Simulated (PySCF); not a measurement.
NO2, doublet, geometry from GFN2-xTB.

Input for PySCF:
```python
from pyscf import gto, scf, dft

mol = gto.Mole()
mol.atom = '''
    N     0.02634660   -0.00099173    0.29394606
    O     0.01046225    1.10203615   -0.12685565
    O    -0.03351552   -1.10116839   -0.13034716
'''
mol.basis = 'def2-svp'
mol.spin = 1
mol.verbose = 4
mol.build()

mf = dft.UKS(mol)
mf.xc = 'blyp'
mf.kernel()
mf.analyze()
```

Problem. Predict the total energy from BLYP/def2-SVP (PySCF).

Solution. -204.9131 Eh

Problem. What is the computed nuclear repulsion energy (BLYP/def2-SVP)?

Solution. 65.5670 Eh

Problem. What is the computed dipole moment (BLYP/def2-SVP)?

Solution. 0.17 D

Problem. What is the computed HOMO energy (BLYP/def2-SVP)?

Solution. -5.54 eV

Problem. Estimate the number of basis functions that BLYP/def2-SVP returns for this input.

Solution. 42

Problem. Estimate the <S^2> that BLYP/def2-SVP returns for this input.

Solution. 0.751

These values belong to the state on which the SCF converged, which isn't shown to be the lowest.
